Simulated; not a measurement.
HO (SMILES [OH-]), charge -1, singlet, at a GFN2-xTB geometry (a gas-phase anion, which may not be bound at this level); HF/6-31G**.

A correct input:

Input for the program:
Input:
```yaml
crystal:
  periodic: [false, false, false]
  atoms:
    - {symbol: O, position_ang: [-0.00000000, -0.00000000, -0.10875384]}
    - {symbol: H, position_ang: [0.00000000, 0.00000000, 0.87003075]}
basis:
  gaussian:
    orbitals: 6-31G__.json
hamiltonian:
  xc: hf
total_charge: -1
```
The basis file holds 6-31G** in the JSON format of the Basis Set Exchange.

It converges to -75.33228 Eh.

Edit:
Input:
```diff
   gaussian:
-    orbitals: 6-31G__.json
+  orbitals: 6-31G__.json
 hamiltonian:
```

Problem. What happens when this is run?

Solution. The block under gaussian lost its indent. The program stops before any SCF cycle: `Error: YAML parse error: error: line 7 column 11: 'gaussian:' is empty; name the basis at 'orbitals', or remove the key`.

Edit:
```diff
 total_charge: -1
+accuracy: tight
```

Problem. What does the program do after this edit?

Solution. accuracy has a value that isn't offered. The program stops before any SCF cycle: `Error: YAML parse error: error: line 12 column 1: unknown variant 'tight', expected one of low, medium, high`.

Edit:
```diff
 crystal:
-  periodic: [false, false, false]
   atoms:
```

Problem. What happens when this is run?

Solution. periodic was left out. The program stops before any SCF cycle: `Error: YAML parse error: error: line 2 column 3: crystal: missing field 'lattice' (a structure is typed as 'lattice' and 'atoms', a molecule's as 'atoms' in Å alone, or read from a run's directory, 'checkpoint')`.

Edit:
```diff
   xc: hf
-total_charge: -1
+total_charge: -1.5
```

Problem. Predict the outcome of the edited job.

Solution. The charge isn't a whole number. The program stops before any SCF cycle: `Error: invalid value for 'total_charge': a molecule in open space takes a whole number`.
